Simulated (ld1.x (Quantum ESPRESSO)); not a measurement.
# Pseudopotential generation for silver (Ag): PAW, PBE, scalar-relativistic.

ld1.x (Quantum ESPRESSO) 7.5 input, shortened:

```
&input
   title='Ag', zed=47., rel=1, dft='PBE', iswitch=3,
   config='[Kr] 4d10 5s1 5p0'
 /
 &inputp
   pseudotype=3, lpaw=.true., tm=.true., lloc=-2, rcloc=1.75,
   nlcc=.false.,
   which_augfun='PSQ', rmatch_augfun_nc=.true.
 /
6
5S  1  0   1.00   0.00  2.25  2.70  0.0
5S  1  0   0.00   1.65  2.25  2.70  0.0
5P  2  1   0.00   0.00  2.35  3.25  0.0
5P  2  1   0.00   0.35  2.35  3.25  0.0
4D  3  2  10.00   0.00  1.00  1.30  0.0
4D  3  2   0.00   2.70  1.00  1.30  0.0
 &test
   configts(1)='4d10 5s1 5p0'
 /
```

All-electron outer shells of the reference configuration (PBE, scalar-relativistic, ld1.x):

| shell | level (eV) | outermost node (bohr) | outermost maximum (bohr) |
| --- | --- | --- | --- |
| 4s | -95.05 | 0.44 | 0.82 |
| 4p | -58.57 | 0.44 | 0.87 |
| 4d | -7.44 | 0.43 | 1.04 |
| 5s | -4.40 | 1.11 | 2.49 |
| 5p | -0.74 | 1.25 | 3.86 |

**Question.** Does the generator finish with these settings?

**Answer.** Yes, a potential is produced and its reference levels are reproduced.

**Question.** Estimate the cutoffs (Ry, on a coarse ladder) from which the occupation-weighted sum of valence levels, in a spherical-Bessel basis at the reference potential, stays within 10 and 1 mRy of its value at 400 Ry.

**Answer.** 70 Ry and 110 Ry.

**Question.** What does a ghost test show?

**Answer.** No extra level below or beside the all-electron valence levels (s, p, d, f tested).

**Question.** Is the overlap operator S = 1 + Σ q|β⟩⟨β| positive definite (Bessel basis up to 400 Ry)?

**Answer.** Yes: its lowest eigenvalue is 0.45 (s channel).

**Question.** Which valence shell sets the plane-wave cutoff?

**Answer.** 4d: its level needs 70 Ry to come within 1 mRy, against 6 Ry for 5s.

**Question.** Tests: 4d10 5s0 5p0; 4d9 5s0 5p0; 4d8 5s0 5p0; 4d7 5s0 5p0; 4d9 5s1 5p1; 4d10 5s0.5 5p0; 4d10 5s0 5p1. Which has the largest error in its energy relative to the reference configuration, and how large is it?

**Answer.** 4d7 5s0 5p0, with -993 meV (all-electron minus pseudo) on +117.78 eV.

Time and hardware: the run behind this took 2.3 s (wall time) on one thread (processor not recorded).
